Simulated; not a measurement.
Reactions of GeH$_{8}$OSi$_{2}$, SMILES `[SiH3]O[SiH2][GeH3]`.

Isolated molecules relaxed with PBE0-D4/def2-TZVP; ΔE leaves out vibrations. CCSD(T)/CBS adds triple-zeta CCSD(T) − MP2 to the extrapolated MP2 energy (def2 sets, frozen cores). This one scheme is used for every species, atoms too. For atomizations the MP2-based limit and the directly extrapolated one differ by several kJ/mol either way, and by 10 to 25 for some Ge, Se and Sn compounds, so smaller differences from it don't rank the levels. DFT in def2-TZVPP. Open shells (•) are unrestricted, without spin–orbit coupling. Spin–orbit coupling would lower the free atoms: a little for O, Si; clearly for Ge. def2 core potentials past Kr. Bonds to Ge, In are less sure, by a few kJ/mol each and by 10 to 20 or more in all where they break to atoms, as the def2 sets lack core-valence functions. Scalar relativity is left out up to krypton. Each species was taken in one conformer, which may not be the lowest.

| reaction | CCSD(T)/CBS(def2) (kcal/mol) |
| --- | --- |
| `[SiH3]O[SiH2][GeH3]` + NH₃ → `N[SiH2]O[SiH3]` + GeH₄ | -13.3 |
| `[SiH3]O[SiH2][GeH3]` + H₂O → `O[SiH2][GeH3]` + `O[SiH3]` | 5.4 |
| `[SiH3]O[SiH2][GeH3]` + H–F → `F[SiH2][GeH3]` + `O[SiH3]` | ? |
| `[SiH3]O[SiH2][GeH3]` + `N=CCl` → `[SiH3]/N=C/Cl` + `O[SiH2][GeH3]` | 14.1 |
| `[SiH3]O[SiH2][GeH3]` + NH₃ → `N[SiH2][GeH3]` + `O[SiH3]` | 14.6 |
| `[SiH3]O[SiH2][GeH3]` + H₂ → `[SiH3]O[SiH3]` + GeH₄ | ? |
| `[SiH3]O[SiH2][GeH3]` + `N[SiH](O)F` → `O[SiH](F)[NH][GeH3]` + `[SiH3]O[SiH3]` | 0.7 |
| `[SiH3]O[SiH2][GeH3]` + `[OH][In]([OH])[SH]` → `[OH][In]([SH])[O][SiH3]` + `O[SiH2][GeH3]` | -0.5 |
| `[SiH3]O[SiH2][GeH3]` → Ge• + 8 H• + O• + 2 Si• | ? |
| `[SiH3]O[SiH2][GeH3]` + `C#CC` → `CC#[C][GeH3]` + `[SiH3]O[SiH3]` | -1.8 |

(1) Fill in the missing values. (Estimate.)

Largest T1 diagnostic: 0.016, for `[OH][In]([OH])[SH]`.

## Answers

(1) The calculation gave: `[SiH3]O[SiH2][GeH3]` + H–F → `F[SiH2][GeH3]` + `O[SiH3]`: -4.6 kcal/mol; `[SiH3]O[SiH2][GeH3]` + H₂ → `[SiH3]O[SiH3]` + GeH₄: -1.9 kcal/mol; `[SiH3]O[SiH2][GeH3]` → Ge• + 8 H• + O• + 2 Si•: +887.2 kcal/mol.

Wall-clock times of runs on species here (2 to 12 atoms): PBE0-D4/def2-TZVPP single point (20 runs), 0.05 to 7 s each on 2 to 4 threads; PBE0-D4/def2-TZVP relaxation (20 runs), 0.15 to 73 s each on 2 to 4 threads, plus one NVIDIA H100 GPU for one of the runs; CCSD(T)/def2-TZVPP single point (20 runs), 0.1 s to 2.8 min each on 2 to 4 threads, plus one NVIDIA H100 GPU for 2 of the runs; PBE0-D4/def2-TZVP vibrational analysis (19 runs), 0.15 s to 3.6 min each on 2 to 4 threads, plus one NVIDIA H100 GPU for one of the runs. They ran on various AMD EPYC, Arm Neoverse and Intel Xeon processors (where recorded). Some hosts and some GPUs were shared, and the program was a development build.
